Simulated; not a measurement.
`OB1[SiH2]C1[SiH3]`. The species carries charge 0 and has multiplicity 1.

Cartesian coordinates in Å:
```
O -2.063 -1.046 -1.008
B -1.230 -0.301 -0.268
Si -0.696 0.798 1.249
C 0.028 0.542 -0.509
Si 1.629 -0.402 -0.414
H -2.806 -1.393 -0.508
H -1.365 2.098 1.507
H 0.214 0.418 2.358
H 0.073 1.307 -1.285
H 1.955 -1.062 -1.707
H 1.511 -1.460 0.628
H 2.751 0.500 -0.044
```

(1) List the harmonic frequencies (cm⁻¹, unscaled) at PBE0-D4/def2-TZVP. (Best estimate.)

(2) Is this a minimum?

(3) Give the ideal-gas thermochemistry at 298.15 K and 1 bar (rigid rotor, harmonic oscillator; point group C1, symmetry number 1).

Results:

(1) Computed: 79, 134, 161, 280, 306, 472, 521, 535, 559, 588, 618, 669, 705, 777, 865, 892, 919, 945, 946, 955, 995, 1105, 1503, 2211, 2214, 2219, 2224, 2241, 3120, 3873.

(2) Yes, all 30 modes are real.

(3) Zero-point energy 201.1 kJ/mol; H(298) − E = 223.6 kJ/mol; entropy 354.5 J/(mol·K), of which translation 166.5, rotation 115.1, vibration 72.8; G(298) − E = 117.9 kJ/mol. Modes under 100 cm⁻¹ are hindered rotations or soft bends, so the harmonic entropy is rough.

Wall times of runs on this molecule (12 atoms): PBE0-D4/def2-TZVP relaxation, 34 s; PBE0-D4/def2-TZVP vibrational analysis, 3.2 min. They ran on 4 threads of Arm Neoverse V1. The hosts were shared with other jobs. The program was a development build.
